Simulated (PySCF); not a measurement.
PySCF input (HF/def2-TZVPD):

```python
from pyscf import gto, scf, dft

mol = gto.M(
    atom='''
    B    -1.25234979   -0.14763825   -0.37817777
    H    -1.98649362   -0.58966305    0.49743172
    H    -1.47951437    1.04092505   -0.60263653
    H    -1.38937100   -0.83116167   -1.38568259
    O     1.18648074    0.40034332    0.32488316
    C     0.27088034   -0.34744261    0.13045182
    ''',
    basis='def2-tzvpd',
    charge=-1,
    spin=1,
    verbose=4,
)

mf = scf.UHF(mol).density_fit(auxbasis='def2-universal-jkfit')
mf.conv_tol = 1e-9
mf.max_cycle = 100
mf.max_memory = 1500
mf.kernel()
if not mf.converged:
    mf = mf.newton()
    mf.kernel(mf.make_rdm1())
for _ in range(2):
    mo, _, stable, _ = mf.stability(return_status=True)
    if stable:
        break
    mf.kernel(mf.make_rdm1(mo, mf.mo_occ))
mf.analyze()
```

Output:

```
PySCF version 2.14.0

[INPUT] verbose = 4
[INPUT] num. atoms = 6
[INPUT] num. electrons = 23
[INPUT] charge = -1
[INPUT] spin (= nelec alpha-beta = 2S) = 1
[INPUT] symmetry False subgroup None
[INPUT] Mole.unit = angstrom
[INPUT] Symbol           X                Y                Z      unit          X                Y                Z       unit  Magmom
[INPUT]  1 B     -1.252349790000  -0.147638250000  -0.378177770000 AA   -2.366598115257  -0.278995858010  -0.714652411699 Bohr   0.0
[INPUT]  2 H     -1.986493620000  -0.589663050000   0.497431720000 AA   -3.753928889996  -1.114301670276   0.940009716471 Bohr   0.0
[INPUT]  3 H     -1.479514370000   1.040925050000  -0.602636530000 AA   -2.795876956658   1.967063260699  -1.138817994358 Bohr   0.0
[INPUT]  4 H     -1.389371000000  -0.831161670000  -1.385682590000 AA   -2.625530675413  -1.570667921536  -2.618560590678 Bohr   0.0
[INPUT]  5 O      1.186480740000   0.400343320000   0.324883160000 AA    2.242123650671   0.756539230599   0.613940194883 Bohr   0.0
[INPUT]  6 C      0.270880340000  -0.347442610000   0.130451820000 AA    0.511889655129  -0.656571376904   0.246518212251 Bohr   0.0

nuclear repulsion = 54.5372740104049
number of shells = 55
number of NR pGTOs = 192
number of NR cGTOs = 141
basis = def2-tzvpd
ecp = {}

******** <class 'pyscf.df.df_jk.DFUHF'> ********
method = DFUHF
initial guess = minao
damping factor = 0
level_shift factor = 0
DIIS = <class 'pyscf.scf.diis.CDIIS'>
diis_start_cycle = 1
diis_space = 8
diis_damp = 0
SCF conv_tol = 1e-09
SCF conv_tol_grad = None
SCF max_cycles = 100
direct_scf = False
number electrons alpha = 12  beta = 11
Set gradient conv threshold to 3.16228e-05
******** <class 'pyscf.df.df.DF'> ********
auxbasis = def2-universal-jkfit
init E= -139.217626193279
  alpha nocc = 12  HOMO = -0.0529261964267924  LUMO = 0.0201387466028393
  beta  nocc = 11  HOMO = -0.356281724373616  LUMO = -0.0529261964267924

WARN: HOMO -0.0529261964267924 >= LUMO -0.0529261964267924

cycle= 1 E= -139.098460909653  delta_E= 0.119  |g|= 0.408  |ddm|= 2.54
  alpha nocc = 12  HOMO = -0.0549939067335785  LUMO = 0.210377089932322
  beta  nocc = 11  HOMO = -0.199228391051334  LUMO = 0.170163216337443
  HOMO = -0.0549939067336  LUMO = 0.170163216337  gap/eV = 6.12684
cycle= 2 E= -139.143841812784  delta_E= -0.0454  |g|= 0.328  |ddm|= 0.584
  alpha nocc = 12  HOMO = -0.0749656107949868  LUMO = 0.204707229233712
  beta  nocc = 11  HOMO = -0.214619083937534  LUMO = 0.17239188838041
  HOMO = -0.074965610795  LUMO = 0.17239188838  gap/eV = 6.73094
cycle= 3 E= -139.181738193911  delta_E= -0.0379  |g|= 0.0481  |ddm|= 0.358
  alpha nocc = 12  HOMO = -0.0919390541511333  LUMO = 0.204550016153032
  beta  nocc = 11  HOMO = -0.22643696873669  LUMO = 0.172465447261914
  HOMO = -0.0919390541511  LUMO = 0.172465447262  gap/eV = 7.19481
cycle= 4 E= -139.184301420347  delta_E= -0.00256  |g|= 0.0162  |ddm|= 0.412
[...]
  beta  nocc = 11  HOMO = -0.221567677352799  LUMO = 0.172863506465529
  HOMO = -0.102371526516  LUMO = 0.172863506466  gap/eV = 7.48953
Extra cycle  E= -139.184900202444  delta_E= -4.02e-11  |g|= 3.15e-06  |ddm|= 6.23e-05
converged SCF energy = -139.184900202444  <S^2> = 0.76192165  2S+1 = 2.0118863
uhf_internal: lowest eigs of H = [0.11451215 0.20619346 0.2664137 ]
<class 'pyscf.df.df_jk.DFUHF'> wavefunction is stable in the internal stability analysis
**** SCF Summaries ****
Total Energy =                        -139.184900202444055
Nuclear Repulsion Energy =              54.537274010404936
One-electron Energy =                 -302.171425981702782
Two-electron Energy =                  108.449251768853799
Two-electron Coulomb Energy =          126.976819045523555
DFT Exchange-Correlation Energy =      -18.527567276669757
HOMO-LUMO gap [eV] =                     7.489526728701109
**** MO energy ****
                             alpha | beta                alpha | beta
MO #1   energy= -20.378544475137   | -20.366794194444   occ= 1 | 1
MO #2   energy= -11.0968939872937  | -11.0801312926269  occ= 1 | 1
MO #3   energy= -7.33425880257305  | -7.33082244157955  occ= 1 | 1
MO #4   energy= -1.21377602330604  | -1.18429770282105  occ= 1 | 1
MO #5   energy= -0.623913055816143 | -0.572647298664009 occ= 1 | 1
MO #6   energy= -0.497393894901577 | -0.473372802675488 occ= 1 | 1
MO #7   energy= -0.428429562291278 | -0.348584046440013 occ= 1 | 1
MO #8   energy= -0.354726957358625 | -0.323161623549684 occ= 1 | 1
MO #9   energy= -0.339395057436387 | -0.299451436999895 occ= 1 | 1
MO #10  energy= -0.237007411477532 | -0.23235348529752  occ= 1 | 1
MO #11  energy= -0.233039160211424 | -0.221567677352799 occ= 1 | 1
MO #12  energy= -0.102371526516489 | 0.172863506465529  occ= 1 | 0
MO #13  energy= 0.17496411394583   | 0.204632332552222  occ= 0 | 0
MO #14  energy= 0.20459276187972   | 0.249955556075104  occ= 0 | 0
MO #15  energy= 0.249119586722718  | 0.255303113105843  occ= 0 | 0
MO #16  energy= 0.254723679011811  | 0.264908523067978  occ= 0 | 0
MO #17  energy= 0.266781298594884  | 0.292465863421099  occ= 0 | 0
MO #18  energy= 0.292520962338387  | 0.295139092143331  occ= 0 | 0
MO #19  energy= 0.292992584845092  | 0.301936076378988  occ= 0 | 0
MO #20  energy= 0.301432522949238  | 0.302171230069254  occ= 0 | 0
MO #21  energy= 0.30967029762235   | 0.334691801175331  occ= 0 | 0
MO #22  energy= 0.330741557608434  | 0.338849926183021  occ= 0 | 0
MO #23  energy= 0.345341976968201  | 0.349837875888782  occ= 0 | 0
MO #24  energy= 0.356403712387277  | 0.362483704555473  occ= 0 | 0
MO #25  energy= 0.372723654430559  | 0.409942575043424  occ= 0 | 0
MO #26  energy= 0.40185168965106   | 0.412459718370688  occ= 0 | 0
MO #27  energy= 0.425077024116188  | 0.431055039570595  occ= 0 | 0
MO #28  energy= 0.44957004689136   | 0.453030609572728  occ= 0 | 0
MO #29  energy= 0.490644339499327  | 0.494164945729729  occ= 0 | 0
MO #30  energy= 0.49300656292626   | 0.49732027735661   occ= 0 | 0
MO #31  energy= 0.510341795666865  | 0.515114918861742  occ= 0 | 0
MO #32  energy= 0.525288934932622  | 0.529192596037386  occ= 0 | 0
MO #33  energy= 0.52915501742002   | 0.53422267799626   occ= 0 | 0
MO #34  energy= 0.540886238187971  | 0.541701550563369  occ= 0 | 0
MO #35  energy= 0.56611792040312   | 0.578695128675598  occ= 0 | 0
MO #36  energy= 0.581660568063337  | 0.582656710950442  occ= 0 | 0
MO #37  energy= 0.585524795278307  | 0.587796139041313  occ= 0 | 0
MO #38  energy= 0.59222626598911   | 0.595023953611828  occ= 0 | 0
MO #39  energy= 0.600111473078651  | 0.601143890095882  occ= 0 | 0
MO #40  energy= 0.603583029658507  | 0.604560864280585  occ= 0 | 0
MO #41  energy= 0.631281916473872  | 0.637552135970903  occ= 0 | 0
MO #42  energy= 0.639306876720596  | 0.644867806291265  occ= 0 | 0
MO #43  energy= 0.681060961631463  | 0.68519785510048   occ= 0 | 0
MO #44  energy= 0.71096648164899   | 0.715678502903075  occ= 0 | 0
MO #45  energy= 0.712955070830508  | 0.716632161388351  occ= 0 | 0
MO #46  energy= 0.730610836177157  | 0.740558047577126  occ= 0 | 0
MO #47  energy= 0.736054342155902  | 0.755515565032588  occ= 0 | 0
MO #48  energy= 0.758258109081633  | 0.761935178560979  occ= 0 | 0
MO #49  energy= 0.768454550192519  | 0.776435445536782  occ= 0 | 0
MO #50  energy= 0.807730032101922  | 0.815378649524064  occ= 0 | 0
MO #51  energy= 0.845304253394638  | 0.846175681794723  occ= 0 | 0
MO #52  energy= 0.848762399234905  | 0.867525480605223  occ= 0 | 0
MO #53  energy= 0.861206763704026  | 0.868039522921196  occ= 0 | 0
MO #54  energy= 0.869825610545342  | 0.877121126210724  occ= 0 | 0
MO #55  energy= 0.898195883105696  | 0.92833298433299   occ= 0 | 0
MO #56  energy= 0.925110434682249  | 0.929008119100157  occ= 0 | 0
MO #57  energy= 0.964893516823299  | 0.968015269693048  occ= 0 | 0
MO #58  energy= 1.02792071913569   | 1.03847133925114   occ= 0 | 0
MO #59  energy= 1.0529355946891    | 1.0637963734664    occ= 0 | 0
MO #60  energy= 1.05581865041719   | 1.06704915029232   occ= 0 | 0
MO #61  energy= 1.14909285249606   | 1.15315431539585   occ= 0 | 0
MO #62  energy= 1.17403138263709   | 1.18609161429369   occ= 0 | 0
MO #63  energy= 1.19063343796096   | 1.20750570579119   occ= 0 | 0
MO #64  energy= 1.20528161088715   | 1.21142192413473   occ= 0 | 0
MO #65  energy= 1.24533754518996   | 1.2543822182528    occ= 0 | 0
MO #66  energy= 1.26549806457042   | 1.26620341552341   occ= 0 | 0
MO #67  energy= 1.35249639560017   | 1.36854745394727   occ= 0 | 0
MO #68  energy= 1.35883504943882   | 1.38496574236523   occ= 0 | 0
MO #69  energy= 1.4150661848407    | 1.43586799463252   occ= 0 | 0
MO #70  energy= 1.48302423149282   | 1.48920620155961   occ= 0 | 0
MO #71  energy= 1.50658512165382   | 1.51450268430712   occ= 0 | 0
MO #72  energy= 1.56722766386043   | 1.57110579533578   occ= 0 | 0
MO #73  energy= 1.61339211125472   | 1.62710731291855   occ= 0 | 0
MO #74  energy= 1.70706841361616   | 1.71438774438025   occ= 0 | 0
MO #75  energy= 1.74331279410681   | 1.74781459203931   occ= 0 | 0
MO #76  energy= 1.81277087371152   | 1.82882670298543   occ= 0 | 0
MO #77  energy= 1.83945947644036   | 1.85963958115933   occ= 0 | 0
MO #78  energy= 1.93486828040365   | 1.93554499489726   occ= 0 | 0
MO #79  energy= 2.08732151824612   | 2.09483726179838   occ= 0 | 0
MO #80  energy= 2.11767177121566   | 2.17197170201329   occ= 0 | 0
MO #81  energy= 2.19372654681077   | 2.20393243240858   occ= 0 | 0
MO #82  energy= 2.19579289753732   | 2.2083913093169    occ= 0 | 0
MO #83  energy= 2.23165003830674   | 2.2364896221854    occ= 0 | 0
MO #84  energy= 2.24010105519721   | 2.24953797986866   occ= 0 | 0
MO #85  energy= 2.25834989853363   | 2.27211069549804   occ= 0 | 0
MO #86  energy= 2.35998239546119   | 2.36680048470823   occ= 0 | 0
MO #87  energy= 2.41408407332003   | 2.41960254376443   occ= 0 | 0
MO #88  energy= 2.41870514886149   | 2.42893739263915   occ= 0 | 0
MO #89  energy= 2.44939506332265   | 2.45652610769954   occ= 0 | 0
MO #90  energy= 2.45190934424709   | 2.45844939704755   occ= 0 | 0
MO #91  energy= 2.49789233853562   | 2.50929025491817   occ= 0 | 0
MO #92  energy= 2.50780357300908   | 2.50972983318187   occ= 0 | 0
MO #93  energy= 2.5762984398604    | 2.58036320755489   occ= 0 | 0
MO #94  energy= 2.5850942106175    | 2.59335625253142   occ= 0 | 0
MO #95  energy= 2.67069654484803   | 2.67607770432045   occ= 0 | 0
MO #96  energy= 2.77379204812637   | 2.77861506735555   occ= 0 | 0
MO #97  energy= 2.79834585943718   | 2.8061117606777    occ= 0 | 0
MO #98  energy= 2.83118794530066   | 2.83767195458091   occ= 0 | 0
MO #99  energy= 2.87900576396574   | 2.89371903938302   occ= 0 | 0
MO #100 energy= 2.90550578037213   | 2.91455415056645   occ= 0 | 0
MO #101 energy= 3.02508981564739   | 3.03665985776152   occ= 0 | 0
MO #102 energy= 3.08889703300673   | 3.08989130202216   occ= 0 | 0
MO #103 energy= 3.10192640563935   | 3.11196326393998   occ= 0 | 0
MO #104 energy= 3.17866128070253   | 3.1866080652522    occ= 0 | 0
[...]
```
